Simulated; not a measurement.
Task: These are the eigenvalues of the occupied orbitals of an atom or ion with whole-number occupations (hartree). Calculated with a radial shooting solver on a logarithmic mesh with Libxc functionals: Dirac Kohn-Sham, PBE, spin-unpolarised, spherical densities, point nucleus.

1s1/2: -5264.559
2s1/2: -1036.121
2p1/2: -1001.871
2p3/2: -786.6516
3s1/2: -286.8186
3p1/2: -271.4027
3p3/2: -220.6589
3d3/2: -197.3758
3d5/2: -187.6436
4s1/2: -94.30003
4p1/2: -87.21247
4p3/2: -73.30205
4d3/2: -62.38799
4d5/2: -59.90743
4f5/2: -45.57480
4f7/2: -44.87635
5s1/2: -39.23909
5p1/2: -36.22309
5p3/2: -32.15870
5d3/2: -27.62122
5d5/2: -26.92765

Which element is it, and in what charge state? The configuration may be excited. Open shells, if any, fill j = l - 1/2 first.

Result: Z = 100, fermium, charge +26: Fm26+ in [Xe] 4f14 5d6. The list shows which subshells hold electrons but not how many an open one holds; the 1s level, -5264.6 hartree, gives Z - s = 102.6 by -(Z - s)^2/2, which with screening and relativity narrows Z to a few neighbours, and the depths of the outer levels then fix element, charge and occupations together.

The calculation behind this took 0.25 s of wall time on one thread (processor not recorded).
